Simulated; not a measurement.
Results at the PBE0-D4/def2-TZVP geometry: HOMO energy (PBE/def2-TZVPP) -4.75 eV; LUMO energy (PBE0/def2-TZVPP) 1.08 eV; LUMO energy (PBE/def2-TZVPP) 0.26 eV.

(1) Which molecule gave them?
A. `Cc1cccc(C)n1`
B. `[Cl][Y]`
C. `C1CCCNCC1`
D. `CC(C)(C)/C=C/C(C)(C)C`

## Answers

(1) C. The others give `CC(C)(C)/C=C/C(C)(C)C`: -5.86, 0.70, -0.33; `[Cl][Y]`: -4.17, -2.11, -3.11; `Cc1cccc(C)n1`: -5.65, -0.47, -1.42.

Wall-clock times of runs on species here: PBE0-D4/def2-TZVP relaxation (4 runs), 6.5 to 39 s each. They ran on 2 to 4 threads of AMD EPYC 7R13, plus one NVIDIA H100 GPU for 3 of the runs. Shared hosts and GPUs; development build.
